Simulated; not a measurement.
All-electron atom: neutral polonium in [Xe] 4f14 5d10 6s1.75 6p4 5f0.25 (fractional occupations, a model configuration). Calculated with a radial shooting solver on a logarithmic mesh with Libxc functionals: scalar-relativistic Kohn-Sham, LDA (Slater exchange, Perdew-Wang correlation), spin-polarised, spherical densities, point nucleus; open shells are filled with parallel spins first (spin-orbit coupling, left out, can overturn this in heavy ions).

Unscreened Slater integrals over Kohn-Sham orbitals (hartree). They are taken over the spin-up orbitals. Empty in this configuration: 7s.

| integral | value |
|---|---|
| F0(5f,5f) | 0.023426 |
| F2(5f,5f) | 0.015321 |
| F4(5f,5f) | 0.011069 |
| F6(5f,5f) | 0.0085447 |
| F0(5f,6p) | 0.027001 |
| F2(5f,6p) | 0.00020190 |
| G2(5f,6p) | 7.6039e-08 |
| G4(5f,6p) | 4.7852e-08 |
| F0(5f,6s) | 0.027001 |
| G3(5f,6s) | 1.3584e-08 |
| F0(5f,5d) | 0.027001 |
| F2(5f,5d) | 3.8200e-05 |
| F4(5f,5d) | 1.3320e-07 |
| G1(5f,5d) | 3.6663e-09 |
| G3(5f,5d) | 2.0657e-09 |
| G5(5f,5d) | 1.4083e-09 |
| F0(5f,7s) | 0.027000 |
| G3(5f,7s) | 5.7120e-06 |
| F0(6p,6p) | 0.33233 |
| F2(6p,6p) | 0.17816 |
| F0(6p,6s) | 0.37376 |
| G1(6p,6s) | 0.22393 |
| F0(6p,5d) | 0.41440 |
| F2(6p,5d) | 0.12467 |
| G1(6p,5d) | 0.045018 |
| G3(6p,5d) | 0.038653 |
| F0(6p,7s) | 0.18658 |
| G1(6p,7s) | 0.022640 |
| F0(6s,6s) | 0.44215 |
| F0(6s,5d) | 0.52562 |
| G2(6s,5d) | 0.10469 |
| F0(6s,7s) | 0.19220 |
| G0(6s,7s) | 0.0078325 |
| F0(5d,5d) | 0.76650 |
| F2(5d,5d) | 0.40163 |
| F4(5d,5d) | 0.26920 |
| F0(5d,7s) | 0.19920 |
| G2(5d,7s) | 0.0070874 |
| F0(7s,7s) | 0.15049 |

Derived for the open shells (J is the average intra-shell exchange parameter used in DFT+U). 6p: J = F2/5 = 0.03563 hartree. 5f: F4/F2 = 0.722, F6/F2 = 0.558, J = (286 F2 + 195 F4 + 250 F6)/6435 = 0.001348 hartree.

The run behind this took 0.71 s on one thread (processor not recorded).
